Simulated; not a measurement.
Polarisability of neutral lawrencium, [Rn] 5f14 7s2 7p1, at imaginary frequency. All-electron calculation, scalar-relativistic Kohn-Sham, PBE, spin-unpolarised, spherical densities, finite nucleus; Fermi nuclear charge, rms radius 5.95 fm (estimated from 0.836 A^(1/3) + 0.57 fm). Program: a radial shooting solver on a logarithmic mesh with Libxc functionals. Response by self-consistent Sternheimer equations with the Hartree and adiabatic LDA kernel, the relativistic mass of each level held fixed and spin-orbit coupling left out.

w (hartree),alpha1(iw) (bohr^3)
0.00266,180.9
0.0143,177.4
0.0360,157.4
0.0697,119.1
0.118,81.78
0.186,53.31
0.280,33.45
0.413,20.59
0.605,12.72
0.892,7.945
1.35,4.923
2.12,2.878
3.59,1.470
6.94,0.5718
17.5,0.1276

Static values: alpha1 = 181.0 bohr^3 (26.83 angstrom^3; uncoupled 179.7). C6 = 2752, triple-dipole C9 = 340900 atomic units. One-pole (London) frequency 4 C6 / (3 alpha1^2) = 0.112 hartree, against 0.070 for minus the highest occupied eigenvalue. Recommended static value: 320 bohr^3 (Schwerdtfeger and Nagle, 2023 table).

Beside tabulated values, note that spin-unpolarised runs miss the spin-polarisation part of the exchange energy of open shells.

Cost: the run behind this took 5.4 s of wall time on one thread (processor not recorded).
